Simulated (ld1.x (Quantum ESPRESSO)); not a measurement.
# How hard is this Pt TM potential?

Pt, norm-conserving Troullier–Martins (Kleinman–Bylander form), made with ld1.x (Quantum ESPRESSO) 7.5 (PBE, scalar-relativistic). Core [Kr] 4d10 4f14 5s2, reference 5p6 5d10 6s0 6p0. Waves: 6s (bound, empty): rc 2.15 bohr; 5p (bound): rc 1.95 bohr; 5d (bound): rc 2.25 bohr. Local part: the d channel. Core correction: Bessel-smoothed model core inside 1.65 bohr.

The pseudo-atom Hamiltonian at the reference potential is diagonalised in spherical Bessel functions j_l(qr) that vanish at 20 bohr, with q² up to the cutoff. All-electron valence levels (Ry): 6s -0.3594, 5p -3.9493, 6p -0.0408, 5d -0.3279.

How do the lowest levels (Ry) of each channel move with the cutoff, and are there ghosts?

```json
{"cutoff (Ry)": "8", "s #1": "-0.9265", "s #2": "-0.3494", "p #1": "-0.8112", "p #2": "-0.0075", "p #3": "0.0770", "d #1": "0.0566", "d #2": "0.1101", "f #1": "0.1140", "f #2": "0.2426", "Σ f·Δε (mRy)": "22672.7"}
{"cutoff (Ry)": "12", "s #1": "-2.5658", "s #2": "-0.3549", "p #1": "-2.8416", "p #2": "-0.0147", "p #3": "0.0730", "d #1": "-0.0289", "d #2": "0.0732", "f #1": "0.1140", "f #2": "0.2426", "Σ f·Δε (mRy)": "9635.7"}
{"cutoff (Ry)": "18", "s #1": "-3.6052", "s #2": "-0.3587", "p #1": "-3.8087", "p #2": "-0.0149", "p #3": "0.0728", "d #1": "-0.2182", "d #2": "0.0688", "f #1": "0.1140", "f #2": "0.2425", "Σ f·Δε (mRy)": "1940.0"}
{"cutoff (Ry)": "25", "s #1": "-3.8199", "s #2": "-0.3592", "p #1": "-3.9407", "p #2": "-0.0158", "p #3": "0.0723", "d #1": "-0.2982", "d #2": "0.0682", "f #1": "0.1140", "f #2": "0.2425", "Σ f·Δε (mRy)": "348.3"}
{"cutoff (Ry)": "40", "s #1": "-3.8491", "s #2": "-0.3594", "p #1": "-3.9488", "p #2": "-0.0165", "p #3": "0.0719", "d #1": "-0.3277", "d #2": "0.0680", "f #1": "0.1140", "f #2": "0.2425", "Σ f·Δε (mRy)": "4.7"}
{"cutoff (Ry)": "50", "s #1": "-3.8503", "s #2": "-0.3594", "p #1": "-3.9491", "p #2": "-0.0166", "p #3": "0.0719", "d #1": "-0.3278", "d #2": "0.0680", "f #1": "0.1140", "f #2": "0.2425", "Σ f·Δε (mRy)": "2.1"}
{"cutoff (Ry)": "60", "s #1": "-3.8506", "s #2": "-0.3594", "p #1": "-3.9492", "p #2": "-0.0166", "p #3": "0.0719", "d #1": "-0.3278", "d #2": "0.0680", "f #1": "0.1140", "f #2": "0.2425", "Σ f·Δε (mRy)": "0.7"}
{"cutoff (Ry)": "80", "s #1": "-3.8506", "s #2": "-0.3594", "p #1": "-3.9493", "p #2": "-0.0166", "p #3": "0.0719", "d #1": "-0.3279", "d #2": "0.0680", "f #1": "0.1140", "f #2": "0.2425", "Σ f·Δε (mRy)": "0.1"}
{"cutoff (Ry)": "400", "s #1": "-3.8507", "s #2": "-0.3594", "p #1": "-3.9493", "p #2": "-0.0166", "p #3": "0.0719", "d #1": "-0.3279", "d #2": "0.0680", "f #1": "0.1140", "f #2": "0.2425", "Σ f·Δε (mRy)": "0.0"}
```

Result: ghost state, extra bound levels that the all-electron valence spectrum of the same l lacks: s at -52.4 eV (a true bound ghost makes a file unfit for plane-wave use); 10 mRy is reached at 40 Ry and 1 mRy at 60 Ry.

Its largest configuration-test error is -868 meV.

The calculation behind this took 5.4 s (wall time) on one thread (processor not recorded).
